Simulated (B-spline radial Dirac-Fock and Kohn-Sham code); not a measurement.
No⁷⁺: photoemission with 613 eV photons

System: the No⁷⁺ ion in the configuration [Rn] 5f9.

These are calculated numbers from an atomic code on a B-spline grid; the model is Dirac-Hartree-Slater photoionisation with all multipoles and Dirac-Fock thresholds. The asymmetry parameter β is from the dipole term alone. Kinetic energies are from the vacuum level. Open shells are spread statistically over j, without multiplet splitting.

The last column is dσ/dΩ = σ/(4π) · [1 + β P₂(cos θ)] at θ = 0° from the polarisation vector of linearly polarised light.

| subshell | electrons | binding (eV) | kinetic (eV) | σ (kb) | β | dσ/dΩ (kb/sr) |
| --- | --- | --- | --- | --- | --- | --- |
| O2 (5p1/2) | 2 | 530.8 | 82.15 | 31.0 | 0.42 | 3.51 |
| O3 (5p3/2) | 4 | 420.4 | 192.6 | 136 | -0.09 | 9.79 |
| O4 (5d3/2) | 4 | 287.5 | 325.5 | 95.3 | -0.49 | 3.88 |
| O5 (5d5/2) | 6 | 270.7 | 342.3 | 170 | 0.14 | 15.4 |
| O6 (5f5/2) | 3.86 | 122.4 | 490.6 | 154 | 0.42 | 17.4 |
| O7 (5f7/2) | 5.14 | 119.5 | 493.5 | 207 | 0.50 | 24.7 |
| P1 (6s) | 2 | 176.9 | 436.1 | 10.9 | 0.72 | 1.48 |
| P2 (6p1/2) | 2 | 144.3 | 468.7 | 7.14 | 0.03 | 0.584 |
| P3 (6p3/2) | 4 | 120.5 | 492.5 | 33.1 | 0.44 | 3.80 |

Branching ratios of the spin-orbit partners (statistical value in brackets): 5p 4.37 (2.00), 5d 1.78 (1.50), 5f 1.35 (1.33), 6p 4.64 (2.00).

Run: 5.3 s of CPU time on 1 thread of Neoverse-V1 (shared host), peak memory 0.42 GiB.
